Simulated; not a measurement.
Reaction (formal exchange of groups at the Al–C bond): `C[CH](C)[AlH][NH2]` + `[SiH2]1[SiH2]S1` → `[NH2][AlH][SiH]1[SiH2]S1` + propane

Calculated with an electronic-structure code (gas phase, PBE0-D4/def2-TZVP geometries, no zero-point term in ΔE). CCSD(T)/CBS is the MP2 limit (def2-TZVPP, def2-QZVPP) plus CCSD(T) − MP2 in def2-TZVPP, frozen cores. Functionals use def2-TZVPP. B3LYP here is the variant with VWN-RPA as its local correlation; programs differ in this. One conformer a species, not always the lowest.

Task: Is it downhill or uphill in electronic energy at CCSD(T)/CBS, and by how much? (An estimate is asked.)

Result: the program gave: Downhill: ΔE = -12.9 kcal/mol.

Task: What do these levels give: PBE-D4, r2SCAN-D4, PBE0-D4, B3LYP-D4, B2PLYP, B3LYP, HF/def2-TZVPP, MP2/def2-TZVPP, CCSD(T)/def2-TZVPP, HF/def2-QZVPP, HF/CBS(def2), MP2/CBS(def2)? (An estimate is asked.)

Result: Computed: PBE-D4 -15.2, r2SCAN-D4 -13.8, PBE0-D4 -14.9, B3LYP-D4 -13.1, B2PLYP -12.7, B3LYP -12.9, HF/def2-TZVPP -12.4, MP2/def2-TZVPP -12.1, CCSD(T)/def2-TZVPP -13.0, HF/def2-QZVPP -12.1, HF/CBS(def2) -12.1, MP2/CBS(def2) -12.0 kcal/mol.

Largest T1 diagnostic among the species: 0.014.

Wall-clock times of runs on species here: PBE0-D4/def2-TZVP vibrational analysis (3 runs), 36 s to 3.3 min each. They ran on 2 threads of AMD EPYC 7R13 or Intel Xeon 6975P-C (where recorded), plus one NVIDIA H100 GPU for one of the runs. Some shared hosts and GPUs; development build.
